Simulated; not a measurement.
Np XXXI, configuration [Kr] 4d10 4f14 5s2 5p1.

All-electron calculation, scalar-relativistic Kohn-Sham, PBE, spin-unpolarised, spherical densities, point nucleus. Program: a radial shooting solver on a logarithmic mesh with Libxc functionals.

Energy parts (hartree):
| part | energy |
|---|---|
| total | -28371.0437 |
| kinetic | 33638.1981 |
| electron-nucleus | -70022.4074 |
| Hartree | 8461.2019 |
| exchange-correlation | -448.0362 |

Orbitals (lengths in bohr, moments of r in powers of bohr; <r^-3> diverges for s and p1/2; r(90%) holds 90 % of the orbital's charge):
orbital  occ.  eigenvalue (hartree)  r(90%)  <r^-3>      <r>      <r^2>
1s          2             -4413.728  0.0249       -  0.01341  0.0002532
2s          2             -854.3341  0.0880       -  0.05632   0.003778
2p          6             -711.9937  0.0862   49830  0.05267   0.003402
3s          2             -239.3251   0.213       -   0.1452    0.02415
3p          6             -199.9058   0.224   12180   0.1497    0.02602
3d         10             -166.5412   0.211    1341   0.1362    0.02165
4s          2             -83.35715   0.446       -   0.3122     0.1098
4p          6             -70.36048   0.483    3290   0.3356     0.1276
4d         10             -57.58643   0.509   334.8   0.3454     0.1368
4f         14             -44.20334   0.512   77.01   0.3348     0.1297
5s          2             -39.17031   0.839       -   0.6025     0.4041
5p          1             -34.43854   0.913    1047   0.6532     0.4763
5d          0             -29.40937   0.991   105.3   0.7018     0.5533
6s          0             -23.09686    1.37       -   0.9965      1.103

The highest occupied level is 5p at -937.12 eV. Summed over all electrons, <r^2> = 5.903 bohr^2, which gives a Langevin (diamagnetic) susceptibility term of -4.68 x 10^-6 cm^3/mol.

Cost: the calculation behind this needed 0.14 s of wall time on one thread (processor not recorded).
